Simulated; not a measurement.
Np, configuration [Rn] 5f5 6d1 7s1 (not the ground configuration).

Method: scalar-relativistic Kohn-Sham, PBE, spin-unpolarised, spherical densities, finite nucleus; Fermi nuclear charge, rms radius 5.7436 fm; computed with a radial shooting solver on a logarithmic mesh with Libxc functionals.

Energy parts (hartree):
total: -28748.2473
kinetic: 33915.2639
electron-nucleus: -72878.7110
Hartree: 10696.3551
exchange-correlation: -481.1553

Orbitals (lengths in bohr, moments of r in powers of bohr; <r^-3> diverges for s and p1/2; r(max) is where P^2 peaks; r(90%) holds 90 % of the orbital's charge):
1s: occ. 2; eigenvalue (hartree) -4373.923; r(90%) 0.0249; <r> 0.01344; r(max) 0.007972
2s: occ. 2; eigenvalue (hartree) -821.2137; r(90%) 0.0882; <r> 0.05640; r(max) 0.04752
2p: occ. 6; eigenvalue (hartree) -680.1734; r(90%) 0.0862; <r> 0.05269; r(max) 0.04071; <r^-3> 49730
3s: occ. 2; eigenvalue (hartree) -208.0061; r(90%) 0.214; <r> 0.1455; r(max) 0.1346
3p: occ. 6; eigenvalue (hartree) -168.9336; r(90%) 0.224; <r> 0.1500; r(max) 0.1375; <r^-3> 12110
3d: occ. 10; eigenvalue (hartree) -135.4738; r(90%) 0.211; <r> 0.1365; r(max) 0.1125; <r^-3> 1334
4s: occ. 2; eigenvalue (hartree) -53.25795; r(90%) 0.450; <r> 0.3148; r(max) 0.2994
4p: occ. 6; eigenvalue (hartree) -40.49208; r(90%) 0.490; <r> 0.3394; r(max) 0.3205; <r^-3> 3202
4d: occ. 10; eigenvalue (hartree) -27.79739; r(90%) 0.520; <r> 0.3520; r(max) 0.3234; <r^-3> 322.0
4f: occ. 14; eigenvalue (hartree) -14.41263; r(90%) 0.537; <r> 0.3473; r(max) 0.2805; <r^-3> 72.27
5s: occ. 2; eigenvalue (hartree) -11.78865; r(90%) 0.921; <r> 0.6533; r(max) 0.6208
5p: occ. 6; eigenvalue (hartree) -7.82129; r(90%) 1.05; <r> 0.7359; r(max) 0.6902; <r^-3> 765.6
5d: occ. 10; eigenvalue (hartree) -3.68525; r(90%) 1.26; <r> 0.8634; r(max) 0.7792; <r^-3> 62.80
6s: occ. 2; eigenvalue (hartree) -1.71053; r(90%) 2.07; <r> 1.451; r(max) 1.324
6p: occ. 6; eigenvalue (hartree) -0.78587; r(90%) 2.64; <r> 1.817; r(max) 1.594; <r^-3> 115.9
7s: occ. 1; eigenvalue (hartree) -0.13354; r(90%) 6.31; <r> 4.261; r(max) 3.575
6d: occ. 1; eigenvalue (hartree) -0.04460; r(90%) 6.47; <r> 3.870; r(max) 2.544; <r^-3> 2.613
5f: occ. 5; eigenvalue (hartree) -0.03419; r(90%) 2.64; <r> 1.561; r(max) 1.030; <r^-3> 5.565

The highest occupied level is 5f at -0.930 eV. The density falls to 0.001 e/bohr^3 at r = 5.15 bohr. The electron density at the nucleus is 7.466e+06 e/bohr^3 (large components only). Summed over all electrons, <r^2> = 101.2 bohr^2, which gives a Langevin (diamagnetic) susceptibility term of -80.2 x 10^-6 cm^3/mol.

Time and hardware: the run behind this took 0.46 s (wall time) on one thread (processor not recorded).
